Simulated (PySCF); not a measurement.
Isomers of C6H18GaN. Theory: PBE0-D3(BJ)/def2-SVP geometry optimisation, gas phase in PySCF 2.14.0. Energies are electronic, without zero-point or thermal terms, for one conformer each. No frequencies were run at this level. Point groups hold within 0.08 Å.

Question: Order them by energy at this level, lowest first, and give relative energies in kcal/mol.
A. `[CH3:1][CH2:2][CH2:3][GaH2-:4][N+:5]([CH3:6])([CH3:7])[CH3:8]` with C1–C2–C3–Ga4 58°, C2–C3–Ga4–N5 156°
B. Ga(NH3)Et3, `C[CH2][Ga](<-[NH3])([CH2]C)[CH2]C`

Answer: B (0.0), A (18.3).

```
                           SMILES       E (Eh)  E rel (kcal/mol)  dipole (D)  point group       A, B, C (MHz)
C[CH2][Ga](<-[NH3])([CH2]C)[CH2]C  -2218.04824               0.0        4.05           C3   1282, 1277, 844.6
        CC[CH2][GaH2-][N+](C)(C)C  -2218.01914              18.3        4.65           C1  2825, 746.6, 694.0
```

Q: How do the relative energies change in single points at PBE0/def2-SVPD (no added dispersion term) on the same geometries?

A: 
| SMILES | PBE0-D3(BJ)/def2-SVP (kcal/mol) | PBE0/def2-SVPD (kcal/mol) | shift |
| --- | --- | --- | --- |
| C[CH2][Ga](<-[NH3])([CH2]C)[CH2]C | 0.0 | 0.0 | 0.0 |
| CC[CH2][GaH2-][N+](C)(C)C | 18.3 | 20.5 | +2.2 |

Each column counts from its own lowest isomer. The order is unchanged; the largest shift is 2.2 kcal/mol.

Wall times with 26 atoms in the input: TDDFT PBE0/def2-SVPD (2 runs), 2 to 11 min each; PBE0-D3(BJ)/def2-SVP geometry optimisation (2 runs), 6.8 to 6.9 min each. They ran on 1 to 2 threads of Arm Neoverse V1 or Intel Xeon Platinum 8259CL. This isn't a like-for-like benchmark. The hosts were shared, so the times are rough.
